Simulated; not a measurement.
Spin states of ZrH, started linear. Each multiplicity (2, 4, 6) was relaxed separately from this start (or a copy with other small noise):

```xyz
2

Zr    -0.0387    -0.0311    -1.0318
H      0.0387     0.0311     1.0318
```

Charge 0. Energies are electronic, without zero-point terms. Only these multiplicities were tried. The multiplicity alone is fixed; the spatial state is the one that the search reached.

Results with PBE/def2-TZVP with def2 ECPs (unrestricted):

```
state    ΔE (kcal/mol)  <S²>  point group                                          bonding                                                        Hessian
-------  -------------  ----  -----------  -----------------------------------------------  -------------------------------------------------------------
doublet            3.3  1.51          C∞v                                       same bonds                                                        minimum
quartet            0.0  3.75          C∞v                                       same bonds                                                        minimum
sextet            67.5  8.75          C∞v  separated Zr + H (closest contact Zr···H 5.3 Å)  shallow minimum of a very loose contact (lowest mode 39 cm⁻¹)
```

- doublet: Bonds (Å): Zr1–H2 1.833.
- quartet: Bond lengths (Å): Zr1–H2 1.860.
- sextet: Shortest distance (Å): Zr1···H2 5.29.

Spin–orbit coupling is left out, which matters for heavy atoms.
doublet: <S²> is 1.51 against 0.75 for a pure state, so the energy is that of a mixture of spin states.
sextet: Which piece holds the spin is not read from the run.
sextet: Distances between the pieces and their soft modes are only loosely converged.
